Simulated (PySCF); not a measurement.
# A parent and its derivatives

Theory: PySCF, TDDFT CAM-B3LYP/def2-SVPD, vertical, gas phase, core orbitals frozen in the response. Geometries: GFN2-xTB; one conformer of each isolated species. Triplets are in the Tamm–Dancoff approximation. 'Strongest' means the level of largest summed f among the lowest 8 singlets; it needn't be the same kind of state in each.

Parent: `C1(=S)C[Si@H](F)CC1`, with lowest singlet excitation energy 2.51 eV, lowest triplet energy 2.07 eV, energy of the strongest computed level 5.54 eV, HOMO energy -7.73 eV, S1–T1 gap 0.44 eV. Its spectrum: 493 nm (f 0.000); 224 nm (f 0.265); 211 nm (f 0.034); 208 nm (f 0.052); 191 nm (f 0.014).

Shifts from the parent:

```json
{"change": "H on C replaced by F", "SMILES": "F[C@@H]1C[Si@@H](F)CC1=S", "Δ S1 (eV)": "-0.09", "Δ T1 (eV)": "-0.12", "Δ strongest (eV)": "-0.14", "Δ HOMO (eV)": "-0.36", "Δ S1−T1 (eV)": "+0.03"}
{"change": "H on C replaced by CH3", "SMILES": "C[C@@H]1C[Si@@H](F)CC1=S", "Δ S1 (eV)": "-0.01", "Δ T1 (eV)": "-0.01", "Δ strongest (eV)": "0.00", "Δ HOMO (eV)": "+0.05", "Δ S1−T1 (eV)": "0.00"}
{"change": "H on C replaced by ethynyl", "SMILES": "C#C[C@@H]1C[Si@@H](F)CC1=S", "Δ S1 (eV)": "-0.03", "Δ T1 (eV)": "-0.03", "Δ strongest (eV)": "0.00", "Δ HOMO (eV)": "-0.13", "Δ S1−T1 (eV)": "+0.01"}
```

(1) Predict the same shifts for this change: H on C replaced by SH (`F[Si@@H]1CC(=S)[C@H](S)C1`).

## Answers

(1) Δ lowest singlet excitation energy -0.08 eV, Δ lowest triplet energy -0.08 eV, Δ energy of the strongest computed level -0.08 eV, Δ HOMO energy -0.13 eV, Δ S1–T1 gap 0.00 eV. Spectrum: 510 nm (f 0.001); 289 nm (f 0.033); 227 nm (f 0.264); 214 nm (f 0.016); 211 nm (f 0.012). S1 falls most with H on C replaced by F (-0.09 eV); all changes lower it. S1 is simply the lowest singlet of each species and needn't be the same kind of state throughout.

Lowest levels of each derivative:
- `F[C@@H]1C[Si@@H](F)CC1=S`: 2.42 eV (f 0.000); 5.40 eV (f 0.226); 6.13 eV (f 0.024)
- `F[Si@@H]1CC(=S)[C@H](S)C1`: 2.43 eV (f 0.001); 4.29 eV (f 0.033); 5.46 eV (f 0.264)
- `C[C@@H]1C[Si@@H](F)CC1=S`: 2.50 eV (f 0.000); 5.55 eV (f 0.255); 5.83 eV (f 0.031)
- `C#C[C@@H]1C[Si@@H](F)CC1=S`: 2.49 eV (f 0.000); 5.48 eV (f 0.053); 5.54 eV (f 0.221)

Run times: 5 timed runs behind this (TDDFT CAM-B3LYP/def2-SVPD; inputs of 14 to 17 atoms) needed 86 s to 2.3 min of wall time each (median 2 min), on one thread of Arm Neoverse N1. The hosts were shared with other jobs, which can slow a run.
